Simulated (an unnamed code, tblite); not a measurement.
Cost and result up the ladder for `Sc1cc2sc(-c3cc4sc(-c5cc6sc(S)cc6s5)cc4s3)cc2s1` (34 atoms). Total charge 0; singlet. Geometry: PBE-D4/def2-SVP.

The unnamed code on 2 threads of AMD EPYC 7R13 on a shared host and a share (18 GiB) of an NVIDIA H100 80GB HBM3; xTB runs through tblite. Times are rough, summed over both states, and most runs start from the orbitals of an earlier one. PBE0-D4/def2-TZVP serves as the yardstick here, not as an exact answer. The other state is a doublet.

The xTB rows come from tblite. Single mean-field runs in def2-TZVP are fitted with def2-universal-jkfit.

Raw xTB energies of ions are shifted by several eV.

| level | functions | wall time | vertical IE (eV) | difference from PBE0-D4/def2-TZVP (eV) |
| --- | --- | --- | --- | --- |
| GFN1-xTB | 160 | – | 11.82 | 5.35 |
| GFN2-xTB | 152 | – | 11.50 | 5.03 |
| PBE-D4/def2-TZVP (with forces) | 902 | 33 s | 6.22 | -0.24 |
| PBE0-D4/def2-TZVP | 902 | 45 s | 6.47 | 0.00 |
